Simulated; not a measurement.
C3H10N2O2W (`C[N]=[W]([OH])(=[N]C)[O]C`), one more setting.

```yaml
crystal:
  periodic: [false, false, false]
  atoms:
    - {symbol: C, position_ang: [-1.844408, 1.753529, -1.385884]}
    - {symbol: N, position_ang: [-1.265132, 0.561791, -0.989614]}
    - {symbol: W, position_ang: [-0.271627, -0.693088, -0.426671]}
    - {symbol: O, position_ang: [-0.243918, -2.158193, -1.732896]}
    - {symbol: N, position_ang: [1.425718, -0.153982, -0.193308]}
    - {symbol: C, position_ang: [2.484177, 0.735745, -0.249361]}
    - {symbol: O, position_ang: [-0.906216, -1.343593, 1.214501]}
    - {symbol: C, position_ang: [-0.357288, -1.429344, 2.505936]}
    - {symbol: H, position_ang: [-2.551700, 2.079411, -0.657971]}
    - {symbol: H, position_ang: [-1.161796, 2.608273, -1.395772]}
    - {symbol: H, position_ang: [-2.378686, 1.752060, -2.396171]}
    - {symbol: H, position_ang: [-0.881462, -2.224318, -2.452856]}
    - {symbol: H, position_ang: [2.986294, 0.765897, 0.748008]}
    - {symbol: H, position_ang: [3.288348, 0.358665, -0.917979]}
    - {symbol: H, position_ang: [2.202709, 1.734449, -0.514472]}
    - {symbol: H, position_ang: [0.813672, -1.371762, 2.490018]}
    - {symbol: H, position_ang: [-0.782766, -0.680187, 3.170255]}
    - {symbol: H, position_ang: [-0.593585, -2.388541, 2.951563]}
basis:
  gaussian: {orbitals: x2c-TZVPPall}
hamiltonian: {xc: {name: HF}}
correlation: {active_space: {window: {electrons: 2, orbitals: 1}}}
output: {forces: true}
```

```sh
$ dft run in.yaml --threads 4 --pin off --events-out ev --progress --plain --max-ram 66560MiB --backend cuda --devices 0, --max-vram 37GiB
```

Output, abridged:

```
Functional definition: HF
2954 factors; integrals over basis functions are off by at most 9.3e-4 eV
mean field evaluation 1: about -449486.0219 eV, gradient 7.8e1 eV
mean field evaluation 2: about -449486.2202 eV, gradient 7.8e1 eV
mean field evaluation 4: about -449497.0534 eV, gradient 1.6e1 eV
mean field evaluation 8: about -449497.4252 eV, gradient 1.1e0 eV
mean field evaluation 16: about -449497.4296 eV, gradient 5.1e-6 eV
mean field -449497.42957877 eV, -16518.7258567188 hartree, gradient 5.1e-6 eV, S^2 0.000000; 0 other end points of the search recorded, 0 dependent functions left out
reference -449497.42957877 eV, -16518.7258567188 hartree; 66, 66 occupied and 388, 388 virtual orbitals, 2954 factors
state -449497.42957876 eV, -16518.7258567188 hartree
Total energy: -449497.42957876 eV, -16518.7258567188 hartree
Relativity: scalar
Atom 0 at    -1.844408     1.753529    -1.385884 Å, force    -1.101982     2.293217    -1.460621 eV/Å
Atom 1 at    -1.265132     0.561791    -0.989614 Å, force    -0.149767    -0.149208    -0.471289 eV/Å
Atom 2 at    -0.271627    -0.693088    -0.426671 Å, force     4.119483    -1.592494    -0.303106 eV/Å
Atom 3 at    -0.243918    -2.158193    -1.732896 Å, force    -1.029892     1.074532    -0.027890 eV/Å
Atom 4 at     1.425718    -0.153982    -0.193308 Å, force    -4.474807    -1.718591    -0.568968 eV/Å
Atom 5 at     2.484177     0.735745    -0.249361 Å, force     2.574004    -0.200273     0.950326 eV/Å
Atom 6 at    -0.906216    -1.343593     1.214501 Å, force     0.336088     0.228424     0.565275 eV/Å
Atom 7 at    -0.357288    -1.429344     2.505936 Å, force     2.029383    -0.368003     0.142323 eV/Å
Atom 8 at    -2.551700     2.079411    -0.657971 Å, force    -0.893045    -0.094202     0.384940 eV/Å
Atom 9 at    -1.161796     2.608273    -1.395772 Å, force     0.355493    -0.522861    -0.348947 eV/Å
Atom 10 at    -2.378686     1.752060    -2.396171 Å, force     0.949410    -0.458569     1.500863 eV/Å
Atom 11 at    -0.881462    -2.224318    -2.452856 Å, force     0.928158     0.146123     1.111856 eV/Å
Atom 12 at     2.986294     0.765897     0.748008 Å, force    -0.462755     0.230132    -0.722242 eV/Å
Atom 13 at     3.288348     0.358665    -0.917979 Å, force    -0.734984     0.451878     0.172041 eV/Å
Atom 14 at     2.202709     1.734449    -0.514472 Å, force    -0.062193     0.416978    -0.256763 eV/Å
Atom 15 at     0.813672    -1.371762     2.490018 Å, force    -2.525510     0.200936    -0.026203 eV/Å
Atom 16 at    -0.782766    -0.680187     3.170255 Å, force     0.269045     0.142732    -0.370387 eV/Å
Atom 17 at    -0.593585    -2.388541     2.951563 Å, force    -0.126131    -0.080749    -0.271208 eV/Å
Dipole moment:    -0.207882     0.364439     0.068149 e Å
```

Hardware: 4 threads of an AMD EPYC 7R13 on a shared host and a share of an NVIDIA H100 80 GB. Wall time 13 s, peak host memory 2.6 GiB.
